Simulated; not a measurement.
`C#CC(=O)OC` + `CCCO` → `CCCOC(=O)OC` + `C#C`  (substitution at a C–C bond)

Program: an electronic-structure code. Geometries: PBE0-D4/def2-TZVP. ΔE: electronic, gas phase. CCSD(T)/CBS adds triple-zeta CCSD(T) − MP2 to the extrapolated MP2 energy (def2 sets, frozen cores). This one scheme is used for every species. Functionals use def2-TZVPP. B3LYP here is the variant with VWN-RPA as its local correlation; programs differ in this. HSE06 is defined as in plane-wave codes. Each species was taken in one conformer, which may not be the lowest.

```tsv
level	ΔE (kcal/mol)	difference from CCSD(T)/CBS
PBE-D4	-6.0	2.7
revPBE-D4	-5.7	3.0
BLYP-D4	-6.1	2.6
r2SCAN-D4	-8.5	0.2
B97M-V	-8.2	0.5
PBE0-D4	-8.2	0.5
B3LYP-D4	-8.0	0.7
r2SCANh-D4	-9.1	-0.4
r2SCAN0-D4	-9.9	-1.2
HSE06-D4	-8.1	0.6
BHLYP-D4	-10.5	-1.8
CAM-B3LYP-D4	-10.0	-1.3
ωB97X-V	-10.5	-1.8
ωB97M-V	-10.1	-1.4
B2PLYP	-7.9	0.8
PBE-QIDH	-9.1	-0.4
PBE	-5.6	3.1
revPBE	-4.7	4.0
BLYP	-5.4	3.3
r2SCAN	-8.3	0.4
PBE0	-7.8	0.9
B3LYP	-7.4	1.3
r2SCANh	-8.9	-0.2
r2SCAN0	-9.7	-1.0
BHLYP	-10.1	-1.4
CAM-B3LYP	-9.6	-0.9
LC-ωPBE	-9.9	-1.2
HF/def2-SVP	-14.3	-5.6
MP2/def2-SVP	-9.7	-1.0
CCSD/def2-SVP	-11.2	-2.5
CCSD(T)/def2-SVP	-10.7	-2.0
HF/def2-TZVPP	-13.4	-4.7
MP2/def2-TZVPP	-7.8	0.9
SCS-MP2/def2-TZVPP	-8.1	0.6
CCSD/def2-TZVPP	-9.8	-1.1
CCSD(T)/def2-TZVPP	-9.1	-0.4
MP2/def2-QZVPP	-7.5	1.2
HF/CBS(def2)	-13.3	-4.6
MP2/CBS(def2)	-7.4	1.3
CCSD/CBS(def2)	-9.4	-0.7
CCSD(T)/CBS	-8.7	0
```

Largest T1 diagnostic among the species: 0.016.

From PBE to PBE0 (25 % exact exchange), in def2-TZVPP and without D4, ΔE moves by −2.2 kcal/mol. In def2-TZVPP, CCSD(T) changes the Hartree–Fock value by +4.2 kcal/mol (the triples alone add +0.7 kcal/mol) and MP2 changes it by +5.6 kcal/mol. At CCSD(T), def2-SVP lies −2.0 kcal/mol from the extrapolated value and def2-TZVPP −0.4 kcal/mol.

CCSD(T)/CBS has its own doubt, a few kJ/mol and more with outer-core shells, so smaller differences from it don't rank the levels.

Wall-clock times of runs on species here (4 to 18 atoms): revPBE-D4/def2-TZVPP single point (4 runs), 0.3 to 2.2 s each on 2 to 4 threads, plus one NVIDIA H100 GPU for one of the runs; PBE0-D4/def2-TZVP vibrational analysis (3 runs), 6 s to 2.4 min each on 2 to 4 threads. The processor was Intel Xeon Platinum 8488C (where recorded). Some hosts and some GPUs were shared, and the program was a development build.
